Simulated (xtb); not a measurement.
Someone meant to run GFN2-xTB run with xtb 6.7.1 on C6H12O3, singlet, geometry from GFN2-xTB, atoms displaced at random by about 0.06 Å a coordinate.

Here is a job for xtb.
```
$ xtb mol.xyz --gfn 2 --chrg 0 --uhf 0 --ohess --iterations 3 --json

# file mol.xyz
21

C      3.26150616     1.06878684     0.16437840
O      2.29423618    -0.06251665     0.30354547
C      1.08518463     0.36934968    -0.33956810
C     -0.02350252    -0.85695007     0.17849877
C      0.60518339    -2.12290050    -0.32817843
O     -1.18606657    -0.40383998    -0.42839583
C     -1.97055578     0.31129783     0.21336791
C     -3.13553878     0.58628067    -0.56582890
O     -1.68997933     0.96276897     1.08305397
H      2.98772207     2.01753097     0.50003123
H      3.59523308     1.14307549    -0.96092961
H      4.29627146     0.75531816     0.53251138
H      1.24021497     0.24934486    -1.38051679
H      0.66970569     1.28513978     0.10347300
H      0.12103088    -0.67965582     1.29381586
H     -0.19851567    -3.02238357     0.08363846
H      0.61613156    -2.12464447    -1.39579652
H      1.63663666    -2.35708099     0.03374875
H     -3.20463088     0.86904928    -1.56729627
H     -3.90727432     1.31311012     0.00076511
H     -3.79479671    -0.40331438    -0.65865544
```

What the program printed (banner, timings and long lists left out):

```
          :  Broyden damping             0.4000000          :
          :  net charge                          0          :
          :  unpaired electrons                  0          :
          ...................................................

 iter      E             dE          RMSdq      gap      omega  full diag
   1    -31.3058706 -0.313059E+02  0.432E+00    6.54       0.0  T
   2    -31.3809483 -0.750777E-01  0.228E+00    5.65       1.0  T
   3    -31.3823964 -0.144815E-02  0.106E+00    5.80       1.0  T

   *** convergence criteria cannot be satisfied within 3 iterations ***

         #    Occupation            Energy/Eh            Energy/eV
      -------------------------------------------------------------
         1        2.0000           -0.7637040             -20.7814
       ...           ...                  ...                  ...
        21        2.0000           -0.4716737             -12.8349
        22        2.0000           -0.4670478             -12.7090
        23        2.0000           -0.4604390             -12.5292
        24        2.0000           -0.4519221             -12.2974
        25        2.0000           -0.4117394             -11.2040
ERROR STOP

Error termination. Backtrace:
        26        2.0000           -0.4104941             -11.1701
        27        2.0000           -0.4037036             -10.9853 (HOMO)
        28                         -0.1906409              -5.1876 (LUMO)
        29                         -0.0962716              -2.6197
        30                         -0.0395610              -1.0765
        31                         -0.0130329              -0.3546
        32                          0.0085795               0.2335
       ...                                ...                  ...
        48                          1.0131923              27.5704
      -------------------------------------------------------------
                  HL-Gap            0.2130628 Eh            5.7977 eV
             Fermi-level           -0.2971722 Eh           -8.0865 eV

########################################################################
[ERROR] Program stopped due to fatal error
-3- Single point calculation terminated
-2- xtb_calculator_singlepoint: Electronic structure method terminated
-1- scf: Self consistent charge iterator did not converge
########################################################################

abnormal termination of xtb
```

Task: Diagnose this run.

Result: --iterations 3 is too few SCF cycles. The run doesn't converge: `-1- scf: Self consistent charge iterator did not converge`. Mend: leave the default.
```diff
-$ xtb mol.xyz --gfn 2 --chrg 0 --uhf 0 --ohess --iterations 3 --json
+$ xtb mol.xyz --gfn 2 --chrg 0 --uhf 0 --ohess --json
```
The mended run converges, and its geometry optimisation ends at a total energy of -31.17324 Eh. The Hessian there has one small imaginary frequency (33i cm⁻¹), so that structure is not yet a true minimum.
